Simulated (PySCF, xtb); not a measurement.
B(H)3(CO) cation (CH3BO), SMILES B.[C-]#[O+] (of its parts, which are bonded in the computed structure), charge +1, multiplicity 2.

Coordinates come from a ωB97X-D3(BJ)/def2-TZVP optimisation. A frequency run showed that this geometry is not a minimum. The spin state was assumed, not searched. The isomer is the one that the SMILES or the coordinates give; other isomers of the formula were not compared.

Computed with C-PCM-M06-2X/def2-SVP in PySCF 2.14.0.

The values are the electrostatic part of the solvation free energy, E(continuum) − E(gas) at the gas-phase geometry, in a cavity of scaled van der Waals radii (PySCF's table); cavitation and dispersion terms are not included.

```tsv
solvent	ε	ΔG(elec) (kcal/mol)
water	78.36	-65.5
chlorobenzene	5.70	(withheld)
chloroform	4.71	-52.2
```

Q: What belongs in the gaps? (The exact figures need the calculation; the answer reports its results.)

A: 
- chlorobenzene, ΔG(elec) (kcal/mol): -54.6

For comparison, GFN2-xTB/ALPB(water) (xtb, at the GFN2-xTB geometry, all terms of that model) gives -64.8 kcal/mol.
